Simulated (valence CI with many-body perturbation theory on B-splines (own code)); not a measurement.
# Forbidden lines of Fm XCV

Computed by relativistic CI+MBPT: four valence electrons over a frozen Dirac-Fock core [He], a basis of 11 s, 11 p, 10 d, 8 f, 5 g, 2 h functions for each j, with the one-electron correlation potential Σ1, the two-electron term Σ2, the three-electron term Σ3, Breit, model QED; selected CI, second order for the rest, scaled by the run's own slope (own B-spline code, finite nucleus).

The last digits are not significant, and no measured levels were compared; by estimate large intervals hold to a few tenths of a per cent, small ones and those within an open d or f shell to about a per cent. Among the levels kept, up to 1000 cm⁻¹ of a level comes from second order outside the variational space, and about a tenth of that is noise between levels of different J, which matters for small intervals.

Lines 1 to 50 of 105 in falling wavelength, among levels below 32537 eV, chosen from the decays that carry over 1 % of a level's rate. Wavelengths and rates use the calculated energies. Electric multipoles are in the length gauge with retardation, E1 and E2 with the static RPA response of the core. M1 uses the relativistic operator with retardation. S is in atomic units (e²a₀⁴ for E2 and M2, e²a₀⁶ for E3), for M1 in squared Bohr magnetons. Weak lines are less certain than strong ones. Lines between different terms over intervals too small for the method are left out, as are lines whose strength nearly cancels. The highest levels of a list are the least certain.

Levels are named by their leading jj configuration (3d3/2^4 stands for four electrons in 3d with j = 3/2), which in mixed levels can hold well under half, so a name can repeat and another be missing. Letters in brackets count levels of one name in rising energy.

```csv
λ vac (nm),Upper,Lower,Type,A (s⁻¹),S (a.u.)
0.2050,(2s 2p1/2 2p3/2^2) J=2 [a],(2s 2p1/2^2 2p3/2) J=2,M1,1.42e+12,2.26e+00
0.2039,(2s^2 2p1/2 2p3/2) J=1,(2s^2 2p1/2^2) J=0,M1,1.24e+12,1.17e+00
0.2039,(2s 2p1/2 2p3/2 3d5/2) J=5,(2s 2p1/2^2 3d5/2) J=3,E2,2.45e+10,8.48e-06
0.2035,(2s^2 2p1/2 2p3/2) J=2,(2s^2 2p1/2^2) J=0,E2,2.57e+10,4.01e-06
0.2019,(2s^2 2p3/2 3p1/2) J=1,(2s^2 2p1/2 3p1/2) J=0,M1,6.38e+11,5.84e-01
0.2016,(2s^2 2p3/2^2) J=2,(2s^2 2p1/2 2p3/2) J=2,M1,9.55e+11,1.45e+00
0.2016,(2s^2 2p3/2^2) J=2,(2s^2 2p1/2 2p3/2) J=2,E2,4.71e+10,7.00e-06
0.2011,(2s^2 2p3/2^2) J=2,(2s^2 2p1/2 2p3/2) J=1,M1,9.47e+11,1.43e+00
0.2008,(2s^2 2p3/2 3p3/2) J=1,(2s^2 2p1/2 3p3/2) J=1,M1,8.06e+11,7.26e-01
0.2008,(2s^2 2p3/2 3p3/2) J=3,(2s^2 2p1/2 3p3/2) J=2,M1,9.67e+11,2.03e+00
0.2007,(2s^2 2p3/2 3d5/2) J=4,(2s^2 2p1/2 3d5/2) J=3,M1,9.57e+11,2.58e+00
0.1990,(2s^2 2p3/2 3p1/2) J=2,(2s^2 2p1/2 3p1/2) J=1,M1,9.65e+11,1.41e+00
0.1984,(2s^2 2p3/2^2) J=0,(2s^2 2p1/2 2p3/2) J=2,E2,7.23e+10,1.98e-06
0.1979,(2s^2 2p3/2 3p3/2) J=0,(2s^2 2p1/2 3p3/2) J=1,M1,9.88e+11,2.84e-01
0.1979,(2s^2 2p3/2^2) J=0,(2s^2 2p1/2 2p3/2) J=1,M1,1.97e+12,5.66e-01
0.1882,(2s 2p1/2^2 2p3/2) J=2,(2s^2 2p1/2^2) J=0,M2,5.57e+09,5.87e-07
0.07758,(2s 2p1/2^2 3p1/2) J=0,(2s 2p1/2^2 2p3/2) J=1,M1,1.50e+12,2.60e-02
0.07704,(2s^2 2p3/2 3p1/2) J=2,(2s^2 2p3/2^2) J=0,E2,3.26e+12,3.95e-06
0.07704,(2s^2 2p3/2 3p1/2) J=1,(2s^2 2p3/2^2) J=0,M1,4.96e+11,2.52e-02
0.07695,(2s^2 2p1/2 3p1/2) J=1,(2s^2 2p1/2 2p3/2) J=2,E2,8.39e+12,6.07e-06
0.07695,(2s^2 2p1/2 3p1/2) J=1,(2s^2 2p1/2 2p3/2) J=2,M1,1.27e+12,6.45e-02
0.07692,(2s 2p1/2^2 3p1/2) J=0,(2s 2p1/2^2 2p3/2) J=2,E2,1.68e+13,4.03e-06
0.07688,(2s^2 2p1/2 3p1/2) J=1,(2s^2 2p1/2 2p3/2) J=1,E2,8.41e+12,6.05e-06
0.07688,(2s^2 2p1/2 3p1/2) J=1,(2s^2 2p1/2 2p3/2) J=1,M1,2.56e+11,1.30e-02
0.07657,(2s^2 2p3/2 3p1/2) J=2,(2s^2 2p3/2^2) J=2,E2,1.18e+13,1.38e-05
0.07657,(2s^2 2p3/2 3p1/2) J=2,(2s^2 2p3/2^2) J=2,M1,7.62e+11,6.34e-02
0.07657,(2s^2 2p3/2 3p1/2) J=1,(2s^2 2p3/2^2) J=2,E2,8.45e+12,5.96e-06
0.07657,(2s^2 2p3/2 3p1/2) J=1,(2s^2 2p3/2^2) J=2,M1,1.26e+12,6.31e-02
0.07652,(2s^2 2p1/2 3p1/2) J=0,(2s^2 2p1/2 2p3/2) J=2,E2,1.68e+13,3.93e-06
0.07646,(2s^2 2p1/2 3p1/2) J=0,(2s^2 2p1/2 2p3/2) J=1,M1,1.48e+12,2.45e-02
0.06981,(2s 2p1/2 2p3/2 3p3/2) J=4,(2s 2p1/2 2p3/2^2) J=2 [b],E2,7.83e+11,1.04e-06
0.06921,(2s 2p1/2 2p3/2 3p3/2) J=4,(2s 2p1/2 2p3/2^2) J=3,E2,6.04e+12,7.70e-06
0.06919,(2s^2 2p3/2 3p3/2) J=2,(2s^2 2p3/2^2) J=0,E2,3.72e+12,2.63e-06
0.06918,(2s 2p1/2 2p3/2 3p3/2) J=3 [a],(2s 2p1/2 2p3/2^2) J=2 [a],E2,6.01e+12,5.96e-06
0.06917,(2s 2p1/2 2p3/2 3p3/2) J=0 [b],(2s 2p1/2 2p3/2^2) J=2 [b],E2,1.07e+13,1.51e-06
0.06912,(2p1/2^2 2p3/2 3p3/2) J=0,(2p1/2^2 2p3/2^2) J=2,E2,1.77e+13,2.50e-06
0.06908,(2s^2 2p1/2 3p3/2) J=2,(2s^2 2p1/2 2p3/2) J=2,E2,6.45e+12,4.53e-06
0.06907,(2s^2 2p1/2 3p3/2) J=1,(2s^2 2p1/2 2p3/2) J=2,E2,4.63e+12,1.95e-06
0.06903,(2s^2 2p1/2 3p3/2) J=2,(2s^2 2p1/2 2p3/2) J=1,E2,2.80e+12,1.96e-06
0.06902,(2s^2 2p1/2 3p3/2) J=1,(2s^2 2p1/2 2p3/2) J=1,E2,4.66e+12,1.96e-06
0.06899,(2s^2 2p3/2 3p3/2) J=3,(2s^2 2p3/2^2) J=2,E2,7.42e+12,7.25e-06
0.06898,(2s^2 2p3/2 3p3/2) J=1,(2s^2 2p3/2^2) J=2,E2,7.41e+12,3.10e-06
0.06864,(2s^2 2p3/2 3p3/2) J=0,(2s^2 2p3/2^2) J=2,E2,1.88e+13,2.56e-06
0.06727,(2s 2p1/2 2p3/2 3d5/2) J=5,(2s 2p1/2 2p3/2^2) J=3,M2,9.56e+11,1.29e-06
0.06727,(2s 2p1/2 2p3/2 3d5/2) J=5,(2s 2p1/2 2p3/2^2) J=3,E3,5.69e+10,1.24e-07
0.06703,(2s^2 2p3/2 3d5/2) J=4,(2s^2 2p3/2^2) J=2,M2,9.51e+11,1.03e-06
0.06703,(2s^2 2p3/2 3d5/2) J=4,(2s^2 2p3/2^2) J=2,E3,7.22e+10,1.26e-07
0.05173,(2s 2p1/2 2p3/2 3p3/2) J=3 [a],(2s 2p1/2^2 2p3/2) J=2,E2,2.62e+12,6.05e-07
0.05164,(2s 2p1/2 2p3/2 3p3/2) J=4,(2s 2p1/2^2 2p3/2) J=2,E2,9.27e+12,2.74e-06
0.05157,(2s^2 2p1/2 3p3/2) J=2,(2s^2 2p1/2^2) J=0,E2,9.51e+12,1.55e-06
```

Cost: the calculation behind this took 94 s on one thread of AMD EPYC 7R43 (Zen 3). The host was shared with other jobs, which can slow a run.
